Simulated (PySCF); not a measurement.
# Two-component Hartree-Fock for U⁴⁶⁺ (uranium, charge +46)

Start: [Kr] 4d10. Calculated with PySCF 2.14 in an even-tempered Gaussian basis (16 s from 6.3 bohr⁻², ratio 2.8; 14 p from 8.2 bohr⁻², ratio 2.8; 9 d from 8.2 bohr⁻², ratio 2.8; 3 f from 37 bohr⁻², ratio 3): generalised Hartree-Fock with the X2C-1e Hamiltonian and a Gaussian nucleus; one run each with spin-orbit coupling (SO) switched off, then screened by Boettger's factors.

```json
{"spinor shell": "1s1/2", "electrons": "2", "ε, spin-free (eV)": "-118440.5", "ε, screened SO (eV)": "-118363.0", "weight of nominal j (screened SO)": "1.000", "rms radius, screened SO (bohr)": "0.0153"}
{"spinor shell": "2s1/2", "electrons": "2", "ε, spin-free (eV)": "-24042.5", "ε, screened SO (eV)": "-24018.4", "weight of nominal j (screened SO)": "1.000", "rms radius, screened SO (bohr)": "0.0619"}
{"spinor shell": "2p1/2", "electrons": "2", "ε, spin-free (eV)": "-20390.4", "ε, screened SO (eV)": "-23213.6", "weight of nominal j (screened SO)": "1.000", "rms radius, screened SO (bohr)": "0.0519"}
{"spinor shell": "2p3/2", "electrons": "4", "ε, spin-free (eV)": "-20390.4", "ε, screened SO (eV)": "-19386.6", "weight of nominal j (screened SO)": "1.000", "rms radius, screened SO (bohr)": "0.0614"}
{"spinor shell": "3s1/2", "electrons": "2", "ε, spin-free (eV)": "-7706.3", "ε, screened SO (eV)": "-7698.7", "weight of nominal j (screened SO)": "1.000", "rms radius, screened SO (bohr)": "0.157"}
{"spinor shell": "3p1/2", "electrons": "2", "ε, spin-free (eV)": "-6673.2", "ε, screened SO (eV)": "-7337.1", "weight of nominal j (screened SO)": "1.000", "rms radius, screened SO (bohr)": "0.149"}
{"spinor shell": "3p3/2", "electrons": "4", "ε, spin-free (eV)": "-6673.2", "ε, screened SO (eV)": "-6430.0", "weight of nominal j (screened SO)": "1.000", "rms radius, screened SO (bohr)": "0.167"}
{"spinor shell": "3d3/2", "electrons": "4", "ε, spin-free (eV)": "-5761.0", "ε, screened SO (eV)": "-5869.3", "weight of nominal j (screened SO)": "1.000", "rms radius, screened SO (bohr)": "0.145"}
{"spinor shell": "3d5/2", "electrons": "6", "ε, spin-free (eV)": "-5761.0", "ε, screened SO (eV)": "-5684.8", "weight of nominal j (screened SO)": "1.000", "rms radius, screened SO (bohr)": "0.150"}
{"spinor shell": "4s1/2", "electrons": "2", "ε, spin-free (eV)": "-3341.6", "ε, screened SO (eV)": "-3339.2", "weight of nominal j (screened SO)": "1.000", "rms radius, screened SO (bohr)": "0.324"}
{"spinor shell": "4p1/2", "electrons": "2", "ε, spin-free (eV)": "-2964.0", "ε, screened SO (eV)": "-3174.0", "weight of nominal j (screened SO)": "1.000", "rms radius, screened SO (bohr)": "0.323"}
{"spinor shell": "4p3/2", "electrons": "4", "ε, spin-free (eV)": "-2964.0", "ε, screened SO (eV)": "-2885.6", "weight of nominal j (screened SO)": "1.000", "rms radius, screened SO (bohr)": "0.358"}
{"spinor shell": "4d3/2", "electrons": "4", "ε, spin-free (eV)": "-2602.7", "ε, screened SO (eV)": "-2636.2", "weight of nominal j (screened SO)": "1.000", "rms radius, screened SO (bohr)": "0.341"}
```

Where does 4d5/2 lie, and what is the 4d spin-orbit splitting (screened SO)?

At -2579.2 eV, 56.994 eV above 4d3/2.

```json
{"quantity": "E (hartree)", "spin-free": "-26572.47030", "screened SO": "-26656.83391"}
{"quantity": "M_J", "spin-free": "0", "screened SO": "0"}
{"quantity": "⟨J²⟩", "spin-free": "0.000", "screened SO": "0.000"}
{"quantity": "⟨L²⟩", "spin-free": "0.000", "screened SO": "0.234"}
{"quantity": "⟨S²⟩", "spin-free": "0.000", "screened SO": "0.234"}
```

Breit and QED terms are absent; they matter most for the inner s and p1/2 levels.

Densities and radii are taken from the X2C orbitals without a picture-change correction, which distorts them close to the nucleus.

Without spin-orbit coupling the j labels of p, d and f shells carry no meaning; the spin-free column gives the mean over the occupied spinors of each nl shell.
